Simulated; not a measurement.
Reactions of C3H9ClSi, SMILES `CCC[SiH2]Cl`.

Program: an electronic-structure code. Geometries: PBE0-D4/def2-TZVP. ΔE: electronic, gas phase. CBS: MP2 limit from def2 TZ/QZ plus the TZ coupled-cluster correction, frozen cores. This one scheme is used for every species. Double bonds are as drawn, so ΔE can hold a change between cis and trans. Each species was taken in one conformer, which may not be the lowest.

(1) Order these by ΔE at CCSD(T)/CBS, lowest first. (Estimate.)
A. `CCC[SiH2]Cl` + H₂O → `OC[SiH2]Cl` + `CC`
B. `CCC[SiH2]Cl` + `CN[SiH2]F` → `CN([SiH2]F)[SiH2]Cl` + `CCC`
C. `CCC[SiH2]Cl` + `CSC[SiH2]O` → `O[SiH2][SiH2]Cl` + `CCCCSC`
D. `CCC[SiH2]Cl` + `C=CN[SiH2]Cl` → `C=CN([SiH2]Cl)[SiH2]Cl` + `CCC`
E. `CCC[SiH2]Cl` + HCl → `ClC[SiH2]Cl` + `CC`
F. `CCC[SiH2]Cl` + H–F → `CCCF` + `[SiH3]Cl`
G. `CCC[SiH2]Cl` + `CO/C=C/O` → `O/C=C/[SiH2]Cl` + `CCCOC`

Largest T1 diagnostic: 0.012, for `CO/C=C/O`.

## Answers

(1) B (-66.3 kJ/mol), D (-58.2 kJ/mol), G (-23.8 kJ/mol), E (+30.1 kJ/mol), C (+50.7 kJ/mol), A (+73.0 kJ/mol), F (+84.2 kJ/mol).

Wall-clock times of runs on species here: PBE0-D4/def2-TZVP vibrational analysis (15 runs), 0.8 s to 4 min each. They ran on 2 to 4 threads of various AMD EPYC, Arm Neoverse and Intel Xeon processors (where recorded), plus one NVIDIA H100 GPU for one of the runs. Some shared hosts and GPUs; development build.
